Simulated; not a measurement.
The platinum ion Pt2+, configuration [Kr] 4d10 4f14 5s2 5p5 5d8 6s1 (not the ground configuration).

Method: scalar-relativistic Kohn-Sham, PBEsol, spin-polarised, spherical densities, finite nucleus; open shells are filled with parallel spins first (spin-orbit coupling, left out, can overturn this in heavy ions); Fermi nuclear charge, rms radius 5.427 fm; computed with a radial shooting solver on a logarithmic mesh with Libxc functionals.

Energy parts (hartree):
| part | energy |
|---|---|
| total | -18401.4707 |
| kinetic | 20510.5561 |
| electron-nucleus | -45649.5925 |
| Hartree | 7085.6369 |
| exchange-correlation | -348.0713 |

Orbitals (lengths in bohr, moments of r in powers of bohr):
\begin{tabular}{lrrr}
orbital & occ. & eigenvalue (hartree) & <r> \\ \hline
1s up & 1 & -2881.046 & 0.01716 \\
1s down & 1 & -2881.040 & 0.01716 \\
2s up & 1 & -507.0189 & 0.07238 \\
2s down & 1 & -507.0101 & 0.07238 \\
2p up & 3 & -439.7499 & 0.06524 \\
2p down & 3 & -439.7408 & 0.06524 \\
3s up & 1 & -119.8663 & 0.1872 \\
3s down & 1 & -119.8603 & 0.1872 \\
3p up & 3 & -100.2663 & 0.1882 \\
3p down & 3 & -100.2596 & 0.1882 \\
3d up & 5 & -78.95943 & 0.1705 \\
3d down & 5 & -78.95131 & 0.1705 \\
4s up & 1 & -26.54318 & 0.4152 \\
4s down & 1 & -26.53108 & 0.4152 \\
4p up & 3 & -20.11179 & 0.4420 \\
4p down & 3 & -20.09942 & 0.4420 \\
4d up & 5 & -12.28994 & 0.4683 \\
4d down & 5 & -12.27521 & 0.4680 \\
5s up & 1 & -4.74852 & 0.9472 \\
5s down & 1 & -4.67276 & 0.9449 \\
4f up & 7 & -3.59602 & 0.5156 \\
4f down & 7 & -3.57484 & 0.5138 \\
5p up & 3 & -3.04572 & 1.089 \\
5p down & 2 & -2.96125 & 1.087 \\
5d up & 5 & -1.12253 & 1.492 \\
5d down & 3 & -1.03433 & 1.499 \\
6s up & 1 & -0.90284 & 2.387 \\
6s down & 0 & -0.83318 & 2.431 \\
6p up & 0 & -0.58515 & 2.992 \\
6p down & 0 & -0.53106 & 3.089 \\
\end{tabular}

The highest occupied level is 6s up at -24.568 eV. The density falls to 0.001 e/bohr^3 at r = 3.73 bohr. Summed over all electrons, <r^2> = 45.33 bohr^2, which gives a Langevin (diamagnetic) susceptibility term of -35.9 x 10^-6 cm^3/mol.

Cost: the calculation behind this took 0.36 s of wall time on one thread (processor not recorded).
